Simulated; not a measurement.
Reaction (redistribution): `C[Te][Te]C` + `FB[SiH2][SiH3]` → `C[Te]BF` + `C[Te][SiH2][SiH3]`

Isolated molecules relaxed with PBE0-D4/def2-TZVP; ΔE leaves out vibrations. CBS: MP2 limit from def2 TZ/QZ plus the TZ coupled-cluster correction, frozen cores. Elements past krypton have def2 core potentials. For Te outer-core shells are correlated without core-valence functions, which leaves a few kJ/mol of doubt a bond. Each species was taken in one conformer, which may not be the lowest.

```csv
species,SCS-MP2/def2-TZVPP energy (Eh)
`C[Te][Te]C`,-614.47345
`FB[SiH2][SiH3]`,-706.19937
`C[Te]BF`,-432.38905
`C[Te][SiH2][SiH3]`,-888.30982
```

Task: Work out ΔE.

Result: ΔE = (-432.38905) + (-888.30982) − (-614.47345) − (-706.19937) = -0.02605 Eh = -68.4 kJ/mol. CCSD(T)/CBS gives -60.4 kJ/mol.

Largest T1 diagnostic among the species: 0.015.

In def2-TZVPP, CCSD(T) changes the Hartree–Fock value by −15.4 kJ/mol (the triples alone add −2.3 kJ/mol) and MP2 changes it by −21.8 kJ/mol. The D4 term adds −3.5 kJ/mol with B3LYP and −1.9 kJ/mol with PBE0; it sums over pairs of atoms, weighted by their polarisabilities, and B3LYP, whose exchange is more repulsive, gets the larger term.

B3LYP here is the variant with VWN-RPA as its local correlation; programs differ in this.

Wall-clock times of runs on species here (8 to 12 atoms): PBE0-D4/def2-TZVPP single point (4 runs), 2.7 to 5.5 s each; CCSD(T)/def2-TZVPP single point (4 runs), 2.1 to 5.2 min each. They ran on 2 to 4 threads of various AMD EPYC and Arm Neoverse processors. The hosts were shared with other jobs. The program was a development build.
